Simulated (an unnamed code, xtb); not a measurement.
One start relaxed at several levels (xtb for GFN2-xTB, else the unnamed code in def2-TZVP; the unnamed code runs restricted): CH8NSi2 (charge +1), drawn as [SiH2+]NC[SiH3].

```xyz
12

C      0.4050     0.0025     0.3292
N     -0.5609     0.2387    -0.7428
Si    -0.2353     1.8361    -1.4991
Si     0.1447    -1.7050     1.0482
H      0.2854     0.7520     1.1433
H      1.4436     0.0422    -0.0663
H     -1.5137     0.3049    -0.3158
H     -1.2549     2.8943    -1.4492
H      1.0556     2.0878    -2.1564
H      1.1278    -1.9403     2.1158
H      0.3168    -2.7121    -0.0091
H     -1.2140    -1.8011     1.6022
```
Charge +1, spin multiplicity 1.

Bonds are judged by distance (1.2 times the sum of covalent radii, 1.32 for bridging hydrogen, 1.5 where pieces are held stiffly; atoms across a flat four-ring of two O, N, S or halogen bridges, and doubly bridged s-block atoms, are not joined).

```tsv
level	first stationary point	lowering from it (kcal/mol)	final structure	point group	C–N bonds (Å)	C–Si bonds (Å)	N–Si bonds (Å)	lowest mode (cm⁻¹)	rough cost (core-s, shared machine)
GFN2-xTB	minimum	0.0	same bonds	C1	1.462	1.946	1.668	67	-
PBE-D3(BJ)	minimum	0.0	same bonds	C1	___	___	___	65	400
```

### Question
Estimate the withheld PBE-D3(BJ) entries.

### Answer

- PBE-D3(BJ), C–N bonds (Å): 1.471
- PBE-D3(BJ), C–Si bonds (Å): 1.932
- PBE-D3(BJ), N–Si bonds (Å): 1.658

GFN2-xTB: Another start of this set ends 18.9 kcal/mol lower at this level (C[SiH2][NH+]=[SiH2]; C1).
PBE-D3(BJ): Another start of this set ends 31.9 kcal/mol lower at this level (C[SiH2][SiH]=[NH2+]; C1).
